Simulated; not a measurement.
A nudged elastic band was laid between two geometries of CH4O2Si (8 atoms, charge 0, multiplicity 1).

All numbers below come from RKS B3LYP/def2-SVP.

```
movable images  : 7
climbing image  : yes
spring          : 5.0 eV/Å²
optimiser       : quadratic models (default)
start path      : through a guess of the saddle point
force threshold : 0.05 eV/Å
iteration limit : 60
end points      : relaxed
```

Image 0:

```xyz
8
Properties=species:S:1:pos:R:3
O -1.414 1.232 -0.536
Si 0.014 0.715 0.108
C 0.511 -1.016 0.366
O 1.047 -0.237 -0.800
H -1.897 0.629 -1.116
H 0.560 1.862 0.852
H -0.117 -1.865 0.054
H 1.296 -1.321 1.073
```

Image 8:

```xyz
8
Properties=species:S:1:pos:R:3
O -1.141 1.229 -0.743
Si -0.109 0.488 0.321
C -0.036 -1.208 0.944
O 1.125 -0.398 -0.528
H -1.652 0.663 -1.335
H 0.420 1.602 1.133
H -0.596 -1.922 0.308
H 1.989 -0.454 -0.098
```

(1) Which bonds break or form, and what moves?

(2) What energy profile does the band end with?

(3) What is the geometry of the highest image?

(4) What are the harmonic wavenumbers there?

## Answers

(1) Bonds broken: C3–O4, C3–H8. Bonds formed: O4–H8.

(2) The forces met the threshold. The highest image is number 5 of 0 to 8, 2.89 eV above the first end and 0.42 eV above the last; the last end lies 2.48 eV above the first. A vibrational analysis at the climbing image gives one clearly imaginary mode, 1347i cm⁻¹: a first-order saddle point. The orbitals stay closed-shell, which can raise the energy where a bond breaks towards radicals; this wasn't checked here.

| image | path coordinate (Å) | energy (eV) | C3–O4 (Å) | C3–H8 (Å) | O4–H8 (Å) |
| --- | --- | --- | --- | --- | --- |
| 0 | 0.00 | 0.00 | 1.50 | 1.10 | 2.18 |
| 1 | 0.31 | 0.04 | 1.51 | 1.10 | 2.15 |
| 2 | 0.62 | 0.34 | 1.57 | 1.08 | 1.99 |
| 3 | 0.92 | 1.20 | 1.75 | 1.08 | 1.76 |
| 4 | 1.23 | 2.26 | 1.88 | 1.16 | 1.47 |
| 5 | 1.54 | 2.89 | 1.96 | 1.38 | 1.14 |
| 6 | 1.87 | 2.68 | 2.07 | 1.78 | 0.99 |
| 7 | 2.20 | 2.53 | 2.10 | 2.13 | 0.97 |
| 8 | 2.52 | 2.48 | 2.04 | 2.40 | 0.97 |

(3) 
```xyz
8
Properties=species:S:1:pos:R:3
O -1.258 1.170 -0.651
Si 0.008 0.617 0.252
C 0.246 -1.114 0.809
O 1.186 -0.226 -0.661
H -1.676 0.568 -1.278
H 0.447 1.779 1.042
H -0.417 -1.844 0.306
H 1.464 -0.950 0.180
```

(4) 1347i, 214, 289, 350, 479, 652, 730, 744, 774, 834, 908, 958, 979, 1063, 2159, 2327, 3071, 3869 cm⁻¹.

Time of the run: 2.8 min on 1 thread of Arm Neoverse V1, with other jobs on the host, peak memory 0.15 GiB.
